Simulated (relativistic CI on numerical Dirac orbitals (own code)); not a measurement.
## Energy levels of Lv44+

Computed by Dirac-Coulomb-Breit CI, KLI orbitals optimised for each configuration, QED by a radiative potential, unscaled Slater integrals (own radial code, finite nucleus).

CI space (outside the closed core [Kr] 4d10 4f14): 5s²5p⁶5d⁴, 5s²5p⁶5d³5f, 5s²5p⁵5d⁵, 5s²5p⁶5d³5g, 5s²5p⁶5d³6s, 5s²5p⁵5d⁴5f, 5s5p⁶5d⁵, 5s²5p⁶5d²5f6s, 5s²5p⁶5d³6p, 5s²5p⁵5d⁴5g, 5s5p⁶5d⁴5f, 5s²5p⁶5d²5f5g, 5s²5p⁶5d²6s6p, 5s²5p⁶5d³6d, 5s²5p⁶5d³7s, 5s²5p⁶5d²6s², 5s²5p⁶5d5f6s², 5s²5p⁶5d5g6s², 5s²5p⁵5d²5f6s², 5p⁶5d⁶, 5p⁵5d⁷, 5p⁵5d⁶5f. Double excitations out of closed p, d and f shells are left out; levels of such configurations are missing from the list, as are those of other unlisted configurations, and high levels can miss mixing partners. These lack a partner that the ground configuration has and come out too high: 5s²5p⁵5d⁴5g.

The lowest level is 5s²5p⁶5d⁴ ³P0, with 61 % of that term; Hund's rules for 5s²5p⁶5d⁴ give ⁵D with J = 0, of which the calculation keeps J, while another term leads.

```tsv
No.	Configuration	Term	J	E (cm⁻¹)	%	Next component (%)	jj configuration (%)
1	5s²5p⁶5d⁴	³P	0	0	61	23 ⁵D	5d3/2^4 (99)
2	5s²5p⁶5d⁴	⁵D	1	370567	53	46 ³P	5d3/2^3 5d5/2 (99)
3	5s²5p⁶5d⁴	³F	4	407631	27	26 ¹G	5d3/2^3 5d5/2 (99)
4	5s²5p⁶5d⁴	⁵D	2	418530	24	21 ¹D	5d3/2^3 5d5/2 (98)
5	5s²5p⁶5d⁴	³F	3	426234	31	20 ³G	5d3/2^3 5d5/2 (98)
6	5s²5p⁶5d⁴	⁵D	2	766432	61	15 ³P	5d3/2^2 5d5/2^2 (98)
7	5s²5p⁶5d⁴	⁵D	0	769549	67	24 ¹S	5d3/2^2 5d5/2^2 (99)
8	5s²5p⁶5d⁴	³H	4	778447	40	31 ⁵D	5d3/2^2 5d5/2^2 (99)
9	5s²5p⁶5d⁴	⁵D	3	782471	47	26 ³G	5d3/2^2 5d5/2^2 (98)
10	5s²5p⁶5d⁴	³H	5	793988	65	34 ³G	5d3/2^2 5d5/2^2 (99)
11	5s²5p⁶5d⁴	¹I	6	804285	56	43 ³H	5d3/2^2 5d5/2^2 (99)
12	5s²5p⁶5d⁴	³D	1	810508	46	37 ³P	5d3/2^2 5d5/2^2 (99)
13	5s²5p⁶5d⁴	³F	3	816811	45	24 ³G	5d3/2^2 5d5/2^2 (99)
14	5s²5p⁶5d⁴	³G	4	822311	50	42 ¹G	5d3/2^2 5d5/2^2 (99)
15	5s²5p⁶5d⁴	³F	2	826817	34	29 ³P	5d3/2^2 5d5/2^2 (99)
16	5s²5p⁶5d⁴	³F	2	867280	53	29 ³P	5d3/2^2 5d5/2^2 (99)
17	5s²5p⁶5d⁴	³F	4	877898	64	31 ¹G	5d3/2^2 5d5/2^2 (99)
18	5s²5p⁶5d⁴	¹D	2	919398	53	21 ³P	5d3/2^2 5d5/2^2 (98)
19	5s²5p⁶5d⁴	¹S	0	974633	58	41 ³P	5d3/2^2 5d5/2^2 (97)
20	5s²5p⁶5d⁴	⁵D	4	1177756	43	23 ³H	5d3/2 5d5/2^3 (99)
21	5s²5p⁶5d⁴	⁵D	3	1180858	38	38 ³F	5d3/2 5d5/2^3 (99)
22	5s²5p⁶5d⁴	³D	1	1197377	43	30 ³P	5d3/2 5d5/2^3 (99)
23	5s²5p⁶5d⁴	³G	5	1201398	65	34 ³H	5d3/2 5d5/2^3 (99)
24	5s²5p⁶5d⁴	³H	6	1203359	56	43 ¹I	5d3/2 5d5/2^3 (99)
25	5s²5p⁶5d⁴	³F	2	1226118	45	34 ³P	5d3/2 5d5/2^3 (99)
26	5s²5p⁶5d⁴	³D	3	1231527	35	29 ¹F	5d3/2 5d5/2^3 (99)
27	5s²5p⁶5d⁴	¹S	0	1251922	63	31 ³P	5d3/2 5d5/2^3 (96)
28	5s²5p⁶5d⁴	³P	1	1274609	85	10 ³D	5d3/2 5d5/2^3 (99)
29	5s²5p⁶5d⁴	³F	3	1275999	63	32 ¹F	5d3/2 5d5/2^3 (99)
30	5s²5p⁶5d⁴	¹G	4	1278713	60	25 ³F	5d3/2 5d5/2^3 (99)
```

Energies count from the lowest computed level. Filled j subshells are mostly left out of the jj labels.

The mean weight of the leading LS term, summed over parents, in these 30 levels is 51 %, and that of the leading jj configuration (from the same eigenvectors) 99 %, so jj coupling describes them better and the LS labels are nominal.

At this charge energies of transitions that change n are usually good to better than 1 %, and those within a shell (Δn = 0) to a few per cent.

LS names give the leading component of a level, which can be under half, so a name can repeat, a term be missing and a line seem to break the LS rules.

Run time: the calculation behind this took 15 s of wall time on one thread of Arm Neoverse V2. The host was shared with other jobs.
